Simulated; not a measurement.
Harmonic frequencies (cm⁻¹) at PBE0-D4/def2-TZVP from the program: 69, 120, 179, 205, 236, 334, 425, 523, 681, 755, 801, 867, 931, 1010, 1016, 1042, 1287, 1438, 1666, 2262, 3136, 3154, 3221, 3916.

Each molecule was computed in one conformer, which needn't be the lowest.

(1) Which molecule is it?
A. `P[SiH]1CN1`
B. `[CH3][Al]([GaH2])[Br]`
C. `C[SiH](Cl)[Al]([F])[Cl]`
D. `C=C[SiH](O)I`

## Answers

(1) D.

Wall-clock times of runs on species here: PBE0-D4/def2-TZVP vibrational analysis (4 runs), 65 s to 3.6 min each. They ran on 2 to 4 threads of various AMD EPYC and Arm Neoverse processors, plus one NVIDIA H100 GPU for one of the runs. Shared hosts and GPUs; development build.
